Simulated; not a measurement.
All-electron atom: Pa XXXIII in [Kr] 4d10 4f13.

Calculated with a radial shooting solver on a logarithmic mesh with Libxc functionals: non-relativistic Kohn-Sham, LB94 model potential, spin-polarised, spherical densities, point nucleus; open shells are filled with parallel spins first (spin-orbit coupling, left out, can overturn this in heavy ions); relativity is left out, which matters for an element this heavy.

Energy parts (eV):
kinetic: 668299.92
electron-nucleus: -1526284.90
Hartree: 200918.41
(The LB94 potential has no energy functional, so no total or exchange-correlation energy is given.)

Orbitals (lengths in bohr, moments of r in powers of bohr; <r^-3> diverges for s and p1/2):
[
 {"orbital": "1s up", "occ.": "1", "eigenvalue (eV)": "-99413.18", "<r^4>": "3.413e-07", "<r^-3>": "-", "<1/r>": "90.48"},
 {"orbital": "1s down", "occ.": "1", "eigenvalue (eV)": "-99413.18", "<r^4>": "3.413e-07", "<r^-3>": "-", "<1/r>": "90.48"},
 {"orbital": "2s up", "occ.": "1", "eigenvalue (eV)": "-18015.66", "<r^4>": "0.00005338", "<r^-3>": "-", "<1/r>": "21.46"},
 {"orbital": "2s down", "occ.": "1", "eigenvalue (eV)": "-18015.72", "<r^4>": "0.00005338", "<r^-3>": "-", "<1/r>": "21.46"},
 {"orbital": "2p up", "occ.": "3", "eigenvalue (eV)": "-17465.96", "<r^4>": "0.00003306", "<r^-3>": "27330", "<1/r>": "21.52"},
 {"orbital": "2p down", "occ.": "3", "eigenvalue (eV)": "-17466.00", "<r^4>": "0.00003306", "<r^-3>": "27330", "<1/r>": "21.52"},
 {"orbital": "3s up", "occ.": "1", "eigenvalue (eV)": "-5231.429", "<r^4>": "0.001706", "<r^-3>": "-", "<1/r>": "8.454"},
 {"orbital": "3s down", "occ.": "1", "eigenvalue (eV)": "-5230.968", "<r^4>": "0.001705", "<r^-3>": "-", "<1/r>": "8.456"},
 {"orbital": "3p up", "occ.": "3", "eigenvalue (eV)": "-4961.469", "<r^4>": "0.001479", "<r^-3>": "6194", "<1/r>": "8.425"},
 {"orbital": "3p down", "occ.": "3", "eigenvalue (eV)": "-4961.096", "<r^4>": "0.001478", "<r^-3>": "6196", "<1/r>": "8.426"},
 {"orbital": "3d up", "occ.": "5", "eigenvalue (eV)": "-4456.433", "<r^4>": "0.0009429", "<r^-3>": "1128", "<1/r>": "8.378"},
 {"orbital": "3d down", "occ.": "5", "eigenvalue (eV)": "-4456.258", "<r^4>": "0.0009422", "<r^-3>": "1128", "<1/r>": "8.379"},
 {"orbital": "4s up", "occ.": "1", "eigenvalue (eV)": "-1979.072", "<r^4>": "0.03157", "<r^-3>": "-", "<1/r>": "3.863"},
 {"orbital": "4s down", "occ.": "1", "eigenvalue (eV)": "-1977.599", "<r^4>": "0.03160", "<r^-3>": "-", "<1/r>": "3.861"},
 {"orbital": "4p up", "occ.": "3", "eigenvalue (eV)": "-1854.133", "<r^4>": "0.03210", "<r^-3>": "1635", "<1/r>": "3.796"},
 {"orbital": "4p down", "occ.": "3", "eigenvalue (eV)": "-1852.650", "<r^4>": "0.03213", "<r^-3>": "1634", "<1/r>": "3.795"},
 {"orbital": "4d up", "occ.": "5", "eigenvalue (eV)": "-1621.747", "<r^4>": "0.03228", "<r^-3>": "276.6", "<1/r>": "3.665"},
 {"orbital": "4d down", "occ.": "5", "eigenvalue (eV)": "-1620.241", "<r^4>": "0.03233", "<r^-3>": "276.4", "<1/r>": "3.664"},
 {"orbital": "4f up", "occ.": "7", "eigenvalue (eV)": "-1302.304", "<r^4>": "0.02945", "<r^-3>": "72.83", "<1/r>": "3.463"},
 {"orbital": "4f down", "occ.": "6", "eigenvalue (eV)": "-1300.843", "<r^4>": "0.02950", "<r^-3>": "72.84", "<1/r>": "3.463"}
]

The highest occupied level is 4f down at -1300.8 eV. The density falls to 0.001 e/bohr^3 at r = 1.11 bohr. The spin density at the nucleus is -0.349 e/bohr^3 (1s 0.006, 2s 0.088, 3s -1.955, 4s 1.512). The electron density at the nucleus is 5.431e+05 e/bohr^3. Spin moment in Bohr magnetons: 1. Summed over all electrons, <r^2> = 4.917 bohr^2, which gives a Langevin (diamagnetic) susceptibility term of -3.89 x 10^-6 cm^3/mol.

The run behind this took 0.18 s (wall time) on one thread (processor not recorded).
